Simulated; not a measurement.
Q: The radon ion Rn+, 85 electrons, occupied as [Hg] 6p4 7f1 (not the ground configuration). All-electron calculation, Dirac Kohn-Sham, LDA (Slater exchange, Perdew-Wang correlation), spin-unpolarised, spherical densities, finite nucleus; open shells are shared between the two j in proportion to 2j + 1; Fermi nuclear charge, rms radius 5.6915 fm. Program: a radial shooting solver on a logarithmic mesh with Libxc functionals. Some entries of the table are withheld. Estimate them.

orbital      occ.  eigenvalue (hartree)  <1/r> (bohr^-1)  <r^2> (bohr^2)
1s1/2           2             -3612.403            109.1       0.0003158
2s1/2           2             -657.8243            27.22        0.004703
2p1/2           2             -633.4965            27.19        0.003280
2p3/2           4             -532.5251            21.08        0.004454
3s1/2           2             -161.7884              (1)         0.03043
3p1/2           2             -150.6358            9.878         0.02749
3p3/2           4             -127.8037            8.269         0.03374
3d3/2           4             -109.4866            8.174         0.02554
3d5/2           6             -104.7018            7.828         0.02722
4s1/2           2             -39.02732            4.252          0.1439
4p1/2           2             -34.09641            4.146          0.1447
4p3/2           4             -28.34765            3.588          0.1745
4d3/2           4             -20.31306            3.400          0.1779
4d5/2           6             -19.24162            3.278          0.1878
4f5/2           6              -8.74143            2.975             (2)
4f7/2           8              -8.48246            2.929             (3)
5s1/2           2              -8.03077            1.825             (4)
5p1/2           2              -6.23497            1.710          0.7390
5p3/2           4              -5.02280            1.504          0.9015
5d3/2           4              -2.44094            1.253             (5)
5d5/2           6              -2.27667            1.207             (6)
6s1/2           2              -1.41573           0.7223           3.660
6p1/2     1.33333              -0.96805           0.6223           4.846
6p3/2     2.66667              -0.80522           0.5483           6.056
7f5/2    0.428571                   (7)          0.08894           356.2
7f7/2    0.571429                   (8)          0.09022           356.3

A: 
(1) 3s1/2 <1/r> (bohr^-1): 9.959
(2) 4f5/2 <r^2> (bohr^2): 0.1937
(3) 4f7/2 <r^2> (bohr^2): 0.1992
(4) 5s1/2 <r^2> (bohr^2): 0.6622
(5) 5d3/2 <r^2> (bohr^2): 1.273
(6) 5d5/2 <r^2> (bohr^2): 1.358
(7) 7f5/2 eigenvalue (hartree): -0.05848
(8) 7f7/2 eigenvalue (hartree): -0.05807

The calculation behind this took 0.26 s on one thread (processor not recorded).
